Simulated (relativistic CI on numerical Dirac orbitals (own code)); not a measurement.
## Calculated levels, Th¹⁹⁺

Method of calculation: Dirac-Coulomb-Breit CI, orbitals from a KLI potential per configuration, model QED, unscaled Slater integrals (own radial code, finite nucleus).

CI space (outside the closed core [Kr] 4d10): 4f14 5s2 5p6 5d3, 4f14 5s2 5p6 5d2 5f, 4f14 5s2 5p5 5d4, 4f14 5s2 5p6 5d2 6s, 4f14 5s2 5p6 5d2 5g, 4f14 5s 5p6 5d4, 4f14 5s2 5p6 5d2 6p, 4f14 5s2 5p5 5d3 5f, 4f14 5s2 5p6 5d 5f 6s, 4f14 5s2 5p6 5d 6s 6p, 4f14 5s2 5p6 5d2 6d, 4f14 5s2 5p5 5d3 5g, 4f14 5s 5p6 5d3 5f, 4f14 5s2 5p5 5d3 6s, 4f14 5s2 5p6 5d2 7s, 4f14 5s2 5p6 5d2 6f, 4f14 5s2 5p6 5d 5f 5g, 4f14 5s2 5p6 5d2 7p, 4f14 5s 5p6 5d3 5g, 4f14 5s2 5p6 5d 5g 6p, 4f14 5s2 5p6 5d2 7d, 4f13 5s2 5p6 5d4, 4f14 5s2 5p6 5d2 8s, 4f14 5s2 5p6 5d 5f2, 4f14 5s2 5p6 5f3, 4f14 5s2 5p6 5f2 6s, 4f14 5s2 5p6 5f2 5g, 4f14 5s2 5p6 5f2 6p, 4f14 5s2 5p6 5d 6s2, 4f14 5s2 5p6 5f 6s2, 4f14 5s2 5p6 5g 6s2, 4f14 5s2 5p6 6s2 6p, 4f14 5s2 5p6 5d 5g2, 4f14 5s2 5p6 5f 5g2, 4f14 5s2 5p6 5g2 6s, 4f14 5s2 5p6 5g3, 4f14 5s2 5p6 5g2 6p, 4f14 5s2 5p6 5d 5f 6p, 4f14 5s2 5p6 5f 6s 6p, 4f14 5s2 5p6 5f 5g 6p, 4f14 5s2 5p6 5f 6p2, 4f14 5p6 5d5, 4f14 5p5 5d6, 4f14 5s2 5p6 5d 6p2, 4f14 5s2 5p6 6s 6p2, 4f14 5s2 5p6 5g 6p2, 4f14 5s2 5p6 6p3, 4f14 5s2 5p6 5d 5g 6s, 4f14 5s2 5p6 5f 5g 6s, 4f14 5s2 5p6 5g 6s 6p. Double excitations out of closed p, d and f shells are left out; levels of such configurations are missing from the list, as are those of other unlisted configurations, and high levels can miss mixing partners. These lack a partner that the ground configuration has and come out too high: 4f14 5s2 5p5 5d3 5f, 4f14 5s2 5p6 5d2 6d, 4f14 5s2 5p5 5d3 5g, 4f14 5s 5p6 5d3 5f, 4f14 5s2 5p5 5d3 6s.

The lowest level is 4f14 5s2 5p6 5d3 4F_3/2, with 54 % of that term; Hund's rules for 4f14 5s2 5p6 5d3 give 4F with J = 3/2, in agreement.

```
No.     Configuration  Term     J   E (eV)   %  Landé g
  1  4f14 5s2 5p6 5d3    4F   3/2    0.000  54    0.664
  2  4f14 5s2 5p6 5d3    4F   5/2    6.780  85    1.052
  3  4f14 5s2 5p6 5d3    4P   3/2    8.218  40    1.231
  4  4f14 5s2 5p6 5d3    2G   7/2    8.871  44    1.070
  5  4f14 5s2 5p6 5d3    2G   9/2    9.132  42    1.061
  6  4f14 5s2 5p6 5d3    4P   1/2    9.297  61    1.896
  7  4f14 5s2 5p6 5d3    4P   5/2   13.567  52    1.349
  8  4f14 5s2 5p6 5d3    4F   7/2   15.730  55    1.091
  9  4f14 5s2 5p6 5d3    4F   9/2   16.583  52    1.141
 10  4f14 5s2 5p6 5d3    4P   3/2   17.660  41    1.142
 11  4f14 5s2 5p6 5d3    2P   1/2   18.253  61    1.438
 12  4f14 5s2 5p6 5d3    2H  11/2   18.697  99    1.089
 13  4f14 5s2 5p6 5d3    2D   5/2   18.841  47    1.211
 14  4f14 5s2 5p6 5d3    2D   5/2   20.193  44    1.105
 15  4f14 5s2 5p6 5d3    2F   7/2   20.630  83    1.104
 16  4f14 5s2 5p6 5d3    2D   3/2   24.445  60    0.995
 17  4f14 5s2 5p6 5d3    2G   9/2   25.402  53    1.147
 18  4f14 5s2 5p6 5d3    2D   3/2   28.684  63    1.026
 19  4f14 5s2 5p6 5d3    2D   5/2   30.980  65    1.163
 20       5p5 5d4(3P)   4P°   3/2   92.793  22    1.561
 21       5p5 5d4(5D)   6D°   5/2   97.572  38    1.548
 22       5p5 5d4(5D)   6D°   7/2   99.264  37    1.414
 23       5p5 5d4(5D)   6D°   1/2   99.869  30    1.999
 24       5p5 5d4(3F)   4F°   9/2   99.910  29    1.311
 25       5p5 5d4(3P)   2D°   3/2  100.722  26    1.241
 26       5p5 5d4(3F)   4G°  11/2  101.907  37    1.217
 27       5p5 5d4(1G)   2G°   7/2  102.018  24    1.064
 28       5p5 5d4(3F)   4D°   3/2  103.210  24    1.509
 29       5p5 5d4(5D)   4F°   5/2  103.252  31    1.055
 30       5p5 5d4(3F)   4D°   5/2  104.436  28    1.297
 31       5p5 5d4(5D)   6F°   9/2  105.354  23    1.175
 32       5p5 5d4(3F)   4F°   7/2  105.908  29    1.210
 33       5p5 5d4(3H)   4G°   5/2  106.496  39    0.820
 34       5p5 5d4(5D)   6D°   9/2  106.512  29    1.247
 35       5p5 5d4(1D)   2F°   7/2  106.654  25    1.289
 36       5p5 5d4(5D)   6D°   3/2  107.145  19    1.475
 37       5p5 5d4(3F)   4D°   1/2  107.467  39    1.243
 38       5p5 5d4(3H)   4H°  11/2  107.847  28    1.202
 39        5d2(3F) 6s    4F   3/2  107.959  79    0.491
 40        5d2(3F) 6s    4F   5/2  108.653  43    1.024
 41       5p5 5d4(3D)   4D°   7/2  108.734  35    1.166
 42       5p5 5d4(3G)   4F°   5/2  108.949  29    1.205
 43       5p5 5d4(3G)   4H°  13/2  109.290  49    1.164
 44       5p5 5d4(3F)   4D°   3/2  109.345  23    1.216
 45       5p5 5d4(3F)   4D°   5/2  109.427  28    1.281
 46       5p5 5d4(3F)   4D°   1/2  109.452  27    0.938
 47       5p5 5d4(3H)   4H°   9/2  109.681  25    1.155
 48       5p5 5d4(3H)   4G°   7/2  109.694  29    1.109
 49       5p5 5d4(3G)   4F°   3/2  109.706  24    0.972
 50  4f14 5s2 5p5 5d4   4G°  11/2  109.810  29    1.196
 51       5p5 5d4(3D)   4P°   5/2  110.280  22    1.220
 52       5p5 5d4(3H)   4I°  15/2  110.527  58    1.143
 53       5p5 5d4(1I)   2H°   9/2  110.563  31    1.077
 54       5p5 5d4(3P)   4D°   7/2  111.149  29    1.169
 55       5p5 5d4(1G)   2H°  11/2  111.641  45    1.084
 56       5p5 5d4(3G)   4G°   9/2  111.786  30    1.171
 57       5p5 5d4(1G)   2F°   5/2  112.021  43    0.982
 58        5d2(3P) 6s    4P   1/2  112.675  59    2.175
 59       5p5 5d4(3H)   2I°  13/2  112.888  50    1.116
 60       5p5 5d4(3H)   4G°   7/2  112.915  26    1.137
 61       5p5 5d4(3F)   4F°   3/2  113.128  35    0.928
 62       5p5 5d4(3F)   4G°  11/2  114.291  47    1.173
 63       5p5 5d4(3F)   4F°   9/2  114.411  35    1.229
 64  4f14 5s2 5p5 5d4   2D°   3/2  114.957  29    1.083
 65       5p5 5d4(3F)   4D°   1/2  114.968  52    0.707
 66       5p5 5d4(3P)   4D°   7/2  115.062  21    1.098
 67       5p5 5d4(1G)   2F°   5/2  115.333  24    1.167
 68       5p5 5d4(1I)   2H°   9/2  115.511  26    1.015
 69       5p5 5d4(3P)   2D°   3/2  115.862  24    1.295
 70  4f14 5s2 5p5 5d4   2G°   9/2  116.196  22    1.057
```

Energies count from the lowest computed level; ° marks odd parity. Percentages are summed over parent terms; the parents shown are those of the largest component, closed shells are left out there.

The mean weight of the leading LS term, summed over parents, in these 70 levels is 40 %, and that of the leading jj configuration (from the same eigenvectors) 82 %, so jj coupling describes them better and the LS labels are nominal.

At this charge energies of transitions that change n are usually good to better than 1 %, and those within a shell (Δn = 0) to a few per cent. Terms inside the open d or f shell come out 10 to 20 % too wide with unscaled integrals.

LS names give the leading component of a level, which can be under half, so a name can repeat, a term be missing and a line seem to break the LS rules.

Timing: the calculation behind this took 11 s on one thread of Arm Neoverse V1. The host was shared with other jobs, which can slow a run.
